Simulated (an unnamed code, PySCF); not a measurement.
Lewis adduct: BFH2 (SMILES BF) (first 4 atoms) with NH3 (SMILES N); geometry from B3LYP-D3(BJ)/def2-TZVP, rigid monomers moved along the line of their centres of mass till B1···N5 is 2.31 Å.
(charge 0, multiplicity 1):
```xyz
8

B     -0.12648    -0.37308     1.43734
F      0.93690     0.37918     0.92207
H     -1.22101     0.09350     1.20950
H     -0.02571    -1.56617     1.25309
N     -0.07367    -0.27409     3.74695
H     -0.12392     0.70933     4.00095
H      0.83354    -0.62974     4.03781
H     -0.79799    -0.77811     4.25053
```

Interaction energies are E(AB) − E(A) − E(B) at the monomers' geometry in the complex; basis-set methods are counterpoise corrected. Rows marked so take none.

Cores are frozen in the correlated methods. CBS(a, b) extrapolates the correlation energy as X⁻³ and adds the Hartree–Fock energy of set b. Rows in 3-21G, 6-31G* carry no dispersion term and start afresh at each structure (6-31G* with six Cartesian d functions). MP2/6-31G* freezes PySCF's default core.

Programs: unnamed code; PySCF for 3-21G rows, 6-31G* rows, the dispersion terms. Each number belongs to the level named beside it.

Other levels give for the interaction energy: PBE/def2-TZVPPD -892.4; B3LYP/def2-TZVPPD -806.0; B3LYP-D3(BJ)/def2-TZVPPD -873.6; wB97M-V/def2-TZVPPD -876.3; MP2/CBS(aug-cc-pVDZ, aug-cc-pVTZ) + ΔCCSD(T)/aug-cc-pVDZ -836.6 meV.

### Question
What do these common cheap choices give for the same quantity: HF/6-31G*, HF/6-31G* (no counterpoise), BP86/6-31G* (no counterpoise), B3LYP/3-21G (no counterpoise), B3LYP/6-31G*, B3LYP/6-31G* (no counterpoise), MP2/6-31G*, MP2/6-31G* (no counterpoise)?

### Answer
HF/6-31G* -808.6; HF/6-31G* (no counterpoise) -875.4; BP86/6-31G* (no counterpoise) -1004.8; B3LYP/3-21G (no counterpoise) -1388.1; B3LYP/6-31G* -886.9; B3LYP/6-31G* (no counterpoise) -974.8; MP2/6-31G* -862.8; MP2/6-31G* (no counterpoise) -1001.0 meV. They span -1388.1 to -808.6 meV.
